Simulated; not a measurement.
B III, 3 electrons, occupied as [He] 2p1 (not the ground configuration). Calculated with a radial shooting solver on a logarithmic mesh with Libxc functionals: scalar-relativistic Kohn-Sham, LDA (Slater exchange, Perdew-Wang correlation), spin-unpolarised, spherical densities, point nucleus; without spin polarisation the odd electron is poorly described.

Radial electron density D(r) = 4 pi r^2 rho(r):

```
   r/bohr * D(r) (the largest magnitude, 4.9, reaches the edge; | marks zero)
  0.01269 |*
  0.01419 | *
    0.016 | *
   0.0179 |  *
  0.02002 |  *
  0.02257 |   *
  0.02525 |    *
  0.02846 |     *
  0.03184 |      *
   0.0359 |        *
  0.04015 |         *
  0.04491 |           *
  0.05063 |              *
  0.05664 |                 *
  0.06386 |                    *
  0.07142 |                       *
  0.07989 |                           *
  0.09007 |                               *
   0.1007 |                                   *
   0.1136 |                                        *
   0.1271 |                                            *
   0.1421 |                                               *
   0.1602 |                                                  *
   0.1792 |                                                     *
   0.2021 |                                                      *
    0.226 |                                                      *
   0.2548 |                                                    *
    0.285 |                                                  *
   0.3188 |                                              *
   0.3595 |                                        *
   0.4021 |                                  *
   0.4533 |                            *
   0.5071 |                      *
   0.5672 |                 *
   0.6395 |             *
   0.7153 |          *
   0.8064 |        *
    0.902 |       *
    1.017 |      *
    1.138 |      *
    1.272 |      *
    1.435 |     *
    1.605 |     *
    1.809 |    *
    2.024 |   *
    2.263 |  *
    2.552 | *
    2.854 |*
    3.218 |*
      3.6 *
    4.026 *
     4.54 *
    5.078 *
    5.725 *
```

D(r) has 1 maximum, at r = 0.214 bohr.

Timing: the run behind this took 0.06 s of wall time on one thread of Arm Neoverse N1. The host was shared with other jobs, which can slow a run.
